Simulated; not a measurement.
Input (RI-MP2/def2-QZVPP): A basis named .json is the Basis Set Exchange file of that set.

Input:
```yaml
crystal:
  periodic: [false, false, false]
  atoms:
    - {symbol: B, position_ang: [-0.00000000, -0.00000000, -0.20072794]}
    - {symbol: H, position_ang: [0.00000000, 0.00000000, 1.00363971]}
basis:
  gaussian:
    orbitals: def2-QZVPP.json
    fitting: {mean_field: def2-universal-jkfit, correlation: def2-QZVPP-RIFIT.json}
total_charge: 1
magnetization: {spin_polarized: true, initial_magnetization: 1}
correlation: {method: mp2, electrons: outside_noble_gas}
```

Output:

```
WARN dft: RAYON_NUM_THREADS=1 ignored (pool sized by the plan → 1); use --threads N
Functional definition: HF
integrals: 0.01 GiB planned
93 factors; integrals over basis functions are off by at most 2.0e0 eV
197 factors; integrals over basis functions are off by at most 4.8e-1 eV
mean field: 0.09 GiB planned
mean field evaluation 1: about -674.7491 eV, gradient 6.8e0 eV
mean field evaluation 2: about -675.2926 eV, gradient 2.8e0 eV
mean field evaluation 4: about -675.4500 eV, gradient 4.0e-1 eV
mean field evaluation 8: about -675.4544 eV, gradient 3.0e-6 eV
mean field -675.45437806 eV, -24.8224905545 hartree, gradient 3.0e-6 eV, S^2 0.754825; 0 other end points of the search recorded, 0 dependent functions left out
1 core orbitals not correlated
reference -675.45437806 eV, -24.8224905545 hartree; 2, 1 occupied and 84, 85 virtual orbitals, 197 factors
second order -1.10606752 eV of doubles, -0.00000000 eV of singles
Total energy: -676.56044559 eV, -24.8631377861 hartree
```
